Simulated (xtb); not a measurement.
BN, triplet, from a rough starting geometry. With xtb's default electronic smearing, the run ends with fractional occupations: one hole is spread over a π pair and a σ level that lie almost at the same energy, so the results are for a mixture of configurations, not for one pure triplet state.

The xtb input:
```
$ xtb mol.xyz --gfn 2 --uhf 2 --opt vtight --json

# file mol.xyz
2

B      0.05088612    -0.01282779    -0.65187420
N     -0.01088188     0.03442307     0.66448567
```

### Question
Estimate the dipole moment that GFN2-xTB in xtb returns for this input.

### Answer
1.95 D

### Question
What is the computed total energy at the end of the optimisation (GFN2-xTB)?

### Answer
-3.9323 Eh
